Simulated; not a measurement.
Er II, 67 electrons, occupied as [Xe] 4f12 6s1.

Method: Dirac Kohn-Sham, PBEsol, spin-unpolarised, spherical densities, finite nucleus; open shells are shared between the two j in proportion to 2j + 1; Fermi nuclear charge, rms radius 5.2516 fm; computed with a radial shooting solver on a logarithmic mesh with Libxc functionals.

Energy parts (eV):
| part | energy |
|---|---|
| total | -356304.28 |
| kinetic | 393147.98 |
| electron-nucleus | -881219.80 |
| Hartree | 139247.19 |
| exchange-correlation | -7479.64 |

Orbitals (lengths in bohr, moments of r in powers of bohr; <r^-3> diverges for s and p1/2):
\begin{tabular}{lrrrr}
orbital & occ. & eigenvalue (eV) & <r^-3> & <r^2> \\ \hline
1s1/2 & 2 & -57277.93 & - & 0.0005683 \\
2s1/2 & 2 & -9623.199 & - & 0.008781 \\
2p1/2 & 2 & -9168.324 & - & 0.006332 \\
2p3/2 & 4 & -8252.028 & 12190 & 0.007551 \\
3s1/2 & 2 & -2160.975 & - & 0.05799 \\
3p1/2 & 2 & -1960.992 & - & 0.05365 \\
3p3/2 & 4 & -1768.571 & 2656 & 0.06050 \\
3d3/2 & 4 & -1425.770 & 452.3 & 0.04765 \\
3d5/2 & 6 & -1383.700 & 395.4 & 0.04955 \\
4s1/2 & 2 & -431.2278 & - & 0.2919 \\
4p1/2 & 2 & -351.2883 & - & 0.3048 \\
4p3/2 & 4 & -307.9189 & 598.8 & 0.3430 \\
4d3/2 & 4 & -176.2088 & 87.27 & 0.3876 \\
4d5/2 & 6 & -168.3284 & 74.93 & 0.4028 \\
5s1/2 & 2 & -58.4553 & - & 1.773 \\
5p1/2 & 2 & -36.9025 & - & 2.287 \\
5p3/2 & 4 & -31.5212 & 72.51 & 2.666 \\
4f5/2 & 5.14286 & -10.3750 & 10.89 & 0.9163 \\
4f7/2 & 6.85714 & -9.2902 & 10.35 & 0.9766 \\
6s1/2 & 1 & -9.0452 & - & 14.76 \\
\end{tabular}

The highest occupied level is 6s1/2 at -9.045 eV. The electron density at the nucleus is 8.716e+05 e/bohr^3. For comparison, the ionisation energy in NIST's Atomic Spectra Database is 11.92 eV (semi-empirical). In exact Kohn-Sham theory the highest level is minus the ionisation energy, but local and semilocal functionals leave it too shallow, through self-interaction and a potential that decays too fast; potentials with the right tail come closer.

Beside tabulated values, note that spin-unpolarised runs miss the spin-polarisation part of the exchange energy of open shells.

Run time: the calculation behind this took 0.18 s on one thread of Intel Xeon Platinum 8375C. The host was shared with other jobs.
